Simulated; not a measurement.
Input:

Input:
```yaml
crystal:
  periodic: [false, false, false]
  atoms:
    - {symbol: S, position_ang: [-0.00000000, -0.00000000, -0.95276010]}
    - {symbol: S, position_ang: [0.00000000, 0.00000000, 0.95276010]}
basis:
  gaussian:
    orbitals: cc-pVTZ-DK
magnetization: {spin_polarized: false}
correlation: {method: ccsd_t, electrons: outside_noble_gas}
```

Problem. Which total energy does the run end on?

Solution. -797.58880 Eh (X2C-CCSD(T)/cc-pVTZ-DK). The basis has 68 functions.

This is an excited singlet: at this geometry the triplet lies 0.73 eV lower at CCSD(T)/CBS(aug-cc-pV(T+d)Z,aug-cc-pV(Q+d)Z).
